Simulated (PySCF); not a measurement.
C3H9Ga, charge +1, quartet, at a GFN2-xTB geometry of the parent state (such geometries of metal compounds can be far from the true shape) (a state made from the parent by changing its charge; the spin is typed, not shown lowest).

PySCF was given this input:
```python
from pyscf import gto, scf, dft

mol = gto.M(
    atom='''
Ga   -0.10800861   -0.11117636   -0.00855833
C    -1.53757200   -1.54702988   -0.14739831
H    -1.35825288   -2.16902201   -1.03024106
H    -2.52351774   -1.07925486   -0.23737894
H    -1.51426668   -2.17951398    0.74618352
C     0.16620875    1.82685741   -0.91483743
H     1.16046342    1.86214239   -1.35894055
H     0.04128769    2.57037161   -0.12792575
H    -0.62646567    1.87693107   -1.66125405
C     1.73427024    0.09315134    1.09157959
H     1.70336765    1.03473657    1.63910385
H     2.54834324    0.06614606    0.36764782
H     1.73986585   -0.77394293    1.75205008
''',
    basis='6-31g*',
    charge=1,
    spin=3,
    verbose=4,
)

mf = dft.UKS(mol)
mf.xc = 'camb3lyp'
mf = mf.density_fit(auxbasis='def2-universal-jkfit')
mf.kernel()
```

What does this run give for the <S^2>, nuclear repulsion energy, HOMO energy, Mulliken (on the basis functions themselves) charges in atom order, number of basis functions, total energy?


```json
{
  "<S^2>": "3.757",
  "nuclear_repulsion_energy": "258.1074 Eh",
  "HOMO energy": "-8.74 eV",
  "Mulliken (on the basis functions themselves) charges in atom order": "Ga1 0.24, C2 -0.50, H3 0.26, H4 0.26, H5 0.26, C6 -0.51, H7 0.25, H8 0.25, H9 0.26, C10 -0.51, H11 0.25, H12 0.25, H13 0.25",
  "number_of_basis_functions": "92",
  "total_energy": "-2043.8232 Eh"
}
```

These values belong to the state on which the SCF converged, which isn't shown to be the lowest.

Roughly what does it cost on one core?

roughly 24 core-seconds.
